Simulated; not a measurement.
Reaction (formal exchange of groups at the Si–C bond): `[F][AlH][CH2][SiH2]S` + `CCl` → `[SiH3]S` + `[F][AlH][CH2]CCl`

Isolated molecules relaxed with PBE0-D4/def2-TZVP; ΔE leaves out vibrations. CCSD(T)/CBS is the MP2 limit (def2-TZVPP, def2-QZVPP) plus CCSD(T) − MP2 in def2-TZVPP, frozen cores. This one scheme is used for every species. DFT in def2-TZVPP. B3LYP here is the variant with VWN-RPA as its local correlation; programs differ in this. One conformer a species, not always the lowest. Close contacts that the SMILES don't draw, and that count in the energies: S···Al 2.56 Å in `[F][AlH][CH2][SiH2]S`.

```tsv
level	ΔE (eV)
PBE-D4	1.02
B3LYP-D4	0.93
r2SCAN	1.04
SCS-MP2/def2-TZVPP	0.92
MP2/def2-QZVPP	1.00
SCS-MP2/def2-QZVPP	0.93
HF/CBS(def2)	0.74
CCSD/CBS(def2)	0.94
```

**Question.** What does CCSD(T)/CBS give? (Best estimate.)

**Answer.** The calculation gave: +0.97 eV. The listed levels differ from it by 0.05, -0.04, 0.07, -0.05, 0.03, -0.04, -0.23, -0.03 eV.

Largest T1 diagnostic among the species: 0.012.

In def2-TZVPP, CCSD(T) changes the Hartree–Fock value by +0.21 eV (the triples alone add +0.04 eV) and MP2 changes it by +0.25 eV. The D4 term adds +0.10 eV with B3LYP and +0.05 eV with PBE0; it sums over pairs of atoms, weighted by their polarisabilities, and B3LYP, whose exchange is more repulsive, gets the larger term. From PBE to PBE0 (25 % exact exchange), in def2-TZVPP and without D4, ΔE moves by +0.03 eV.

CCSD(T)/CBS has its own doubt, a few kJ/mol and more with outer-core shells, so smaller differences from it don't rank the levels.

Wall times of runs on species here (5 to 11 atoms): PBE-D4/def2-TZVPP single point (4 runs), 1.4 to 2.3 s each on 2 to 4 threads; B3LYP-D4/def2-TZVPP single point (4 runs), 1.8 to 4.7 s each on 2 to 4 threads; CCSD(T)/def2-QZVPP single point, 28 s on 2 threads; CCSD(T)/def2-TZVPP single point (4 runs), 3 to 96 s each on 2 to 4 threads. They ran on Intel Xeon Platinum 8488C or Intel Xeon Platinum 8581C (where recorded). Some hosts were shared with other jobs. The program was a development build.
